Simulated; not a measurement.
The numbers below are computed, except where a source is named.
In XIV, configuration [Kr]. Level of theory: Dirac Kohn-Sham, PW91, spin-unpolarised, spherical densities, finite nucleus; Fermi nuclear charge, rms radius 4.6156 fm (a radial shooting solver on a logarithmic mesh with Libxc functionals).

Spin-orbit splittings of the eigenvalues, e(l+1/2) - e(l-1/2), with zeta = 2 splitting/(2l+1) and mean radii in bohr:

| shell | occ. | splitting (eV) | zeta (eV) | <r> j=l-1/2 | <r> j=l+1/2 |
|---|---|---|---|---|---|
| 2p | 6 | 211.0 | 140.7 | 0.1084 | 0.1137 |
| 3p | 6 | 38.59 | 25.73 | 0.3375 | 0.3484 |
| 3d | 10 | 7.975 | 3.190 | 0.3190 | 0.3224 |
| 4p | 6 | 8.659 | 5.773 | 0.8089 | 0.8283 |
| 4d | 0 | 1.582 | 0.6328 | 0.8815 | 0.8872 |
| 4f | 0 | 0.2002 | 0.05720 | 0.9684 | 0.9702 |
| 5p | 0 | 3.009 | 2.006 | 1.544 | 1.570 |

Run time: the calculation behind this took 0.1 s of wall time on one thread (processor not recorded).
